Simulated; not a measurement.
The carbon ion C3+, 3 electrons, occupied as [He] 2s1. All-electron calculation, scalar-relativistic Kohn-Sham, r2SCAN, spin-polarised, spherical densities, finite nucleus; open shells are filled with parallel spins first; meta-GGA in the generalised Kohn-Sham scheme; Fermi nuclear charge, rms radius 2.4702 fm. Program: a radial shooting solver on a logarithmic mesh with Libxc functionals.

Radial electron density D(r) = 4 pi r^2 rho(r):

```
   r/bohr * D(r) (the largest magnitude, 6.18, reaches the edge; | marks zero)
  0.01374 | *
  0.01679 |  *
  0.02034 |    *
  0.02484 |      *
  0.03035 |        *
  0.03706 |            *
  0.04491 |                *
  0.05485 |                     *
    0.067 |                            *
  0.08183 |                                   *
  0.09995 |                                          *
   0.1211 |                                                 *
   0.1479 |                                                     *
   0.1807 |                                                      *
   0.2207 |                                                   *
   0.2674 |                                           *
   0.3266 |                                 *
   0.3989 |                     *
   0.4872 |            *
   0.5903 |       *
    0.721 |      *
   0.8806 |      *
    1.076 |       *
    1.303 |      *
    1.592 |    *
    1.944 | *
    2.375 |*
    2.877 *
    3.514 *
    4.293 *
```

D(r) has 2 maxima, at r = 0.172, 1.05 bohr, and minima at 0.727 bohr, inside which lie 2.08 electrons.

Run time: the run behind this took 0.08 s of wall time on one thread of Arm Neoverse V2. The host was shared with other jobs.
